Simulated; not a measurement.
Results of the Gaussian-basis code of the program.

`CC#[N+][B-](F)(F)F`. Charge 0, multiplicity 1. Geometry: relaxed with PBE0-D4/def2-TZVP.

```xyz
10

C     1.215    1.144   -1.301
C     0.387    0.365   -0.414
N    -0.268   -0.251    0.287
B    -1.280   -1.206    1.371
F    -0.460   -1.399    2.428
F    -1.541   -2.301    0.623
F    -2.327   -0.378    1.584
H     2.196    1.294   -0.848
H     1.331    0.618   -2.250
H     0.748    2.114   -1.480
```

**Question.** What is the dipole moment at r2SCAN/def2-TZVPP? (Best estimate.)

**Answer.** The calculation gave: 8.64 D, with components (4.96, 4.67, -5.31) D in this frame, pointing from negative to positive charge.

**Question.** And with PBE, B3LYP, ωB97M-V? (Estimate.)

**Answer.** The calculation gave: PBE 8.45 D, B3LYP 8.63 D, ωB97M-V 8.65 D.

**Question.** Give the Mulliken charges with r2SCAN, PBE, B3LYP in def2-TZVPP. (Estimate.)

**Answer.** The calculation gave: 
```json
{"atom": "C1", "r2SCAN": "-0.02", "PBE": "-0.11", "B3LYP": "-0.14"}
{"atom": "C2", "r2SCAN": "-0.04", "PBE": "-0.17", "B3LYP": "-0.07"}
{"atom": "N3", "r2SCAN": "0.10", "PBE": "0.22", "B3LYP": "0.11"}
{"atom": "B4", "r2SCAN": "0.58", "PBE": "0.44", "B3LYP": "0.59"}
{"atom": "F5", "r2SCAN": "-0.31", "PBE": "-0.26", "B3LYP": "-0.30"}
{"atom": "F6", "r2SCAN": "-0.31", "PBE": "-0.26", "B3LYP": "-0.30"}
{"atom": "F7", "r2SCAN": "-0.31", "PBE": "-0.26", "B3LYP": "-0.30"}
{"atom": "H8", "r2SCAN": "0.10", "PBE": "0.14", "B3LYP": "0.14"}
{"atom": "H9", "r2SCAN": "0.10", "PBE": "0.14", "B3LYP": "0.14"}
{"atom": "H10", "r2SCAN": "0.10", "PBE": "0.14", "B3LYP": "0.14"}
```

B3LYP here is the variant with VWN-RPA as its local correlation; programs differ in this.

Wall-clock times of runs on this molecule (10 atoms): PBE0-D4/def2-TZVPP single point, 2.9 s; B97M-V/def2-TZVPP single point, 8 s; wB97M-V/def2-TZVPP single point, 11 s; PBE0-D4/def2-TZVP relaxation, 26 s; PBE0-D4/def2-TZVP vibrational analysis, 2.9 min. They ran on 4 threads of Arm Neoverse V2. The hosts were shared, and the program was a development build.
